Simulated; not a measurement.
Results of a calculation; reference values are marked as such.
Valence configurations of Cf I (all share [Rn]). Level of theory: Dirac Kohn-Sham, PBE, spin-unpolarised, spherical densities, finite nucleus; open shells fill j = l - 1/2 first; Fermi nuclear charge, rms radius 5.84 fm (estimated from 0.836 A^(1/3) + 0.57 fm) (a radial shooting solver on a logarithmic mesh with Libxc functionals). Energies are relative to 5f10 7s2; eigenvalues in eV.

valence          E (eV)  e(5f5/2)  e(5f7/2)  e(6d3/2)  e(7p1/2)  e(7s1/2)
5f10 7s2          0.000    -4.685    -3.082         -         -    -3.974
5f10 7s1 7p1      2.740    -5.947    -4.340         -    -1.906    -4.723
5f9 6d1 7s2       3.456    -8.642    -6.940    -2.059         -    -4.589
5f9 7s2 7p1       4.279   -10.976    -9.266         -    -2.356    -5.682
5f10 7p2          5.624    -7.087    -5.476         -    -2.404         -
5f10 6d2          5.944    -4.123    -2.525    -0.937         -         -
5f9 7s1.5 7p1.5   5.959   -11.538    -9.826         -    -2.599    -5.990
5f8 6d2 7s2       9.801   -12.591   -10.793    -2.963         -    -4.990
5f8 6d1 7s2 7p1  11.448   -15.077   -13.271    -4.612    -2.526    -6.128

NIST lists [Rn] 5f10 7s2 as the ground configuration; this level of theory agrees among the configurations tried. The energies are those of spherical spin-averaged densities, not of single terms. No valid solution was reached for [Rn] 5f11 7s1.

Time and hardware: 10 timed runs behind this (1 unconverged or failed) lasted 0.19 to 1.9 s of wall time each (median 0.2 s), on one thread (processor not recorded).
